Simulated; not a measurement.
Question: The radon ion Rn7+ is in [Xe] 4f14 5d10 6s1. Calculated with a radial shooting solver on a logarithmic mesh with Libxc functionals: Dirac Kohn-Sham, PBE, spin-unpolarised, spherical densities, finite nucleus; Fermi nuclear charge, rms radius of each element as measured or else 0.836 A^(1/3) + 0.57 fm. Sub-shells are occupied by j as written (lower j first in brackets). One electron is removed from 5d5/2, 6s1/2, 5p3/2, 5d3/2 in turn, with full relaxation. Which removal costs least, and what does each cost?

Answer: 6s1/2 105.02 eV; 5d5/2 138.77 eV; 5d3/2 143.63 eV; 5p3/2 216.01 eV. The 6s1/2 electron leaves first.

Timing: 5 timed runs behind this took 0.11 to 0.12 s of wall time each (median 0.12 s), on one thread (processor not recorded).
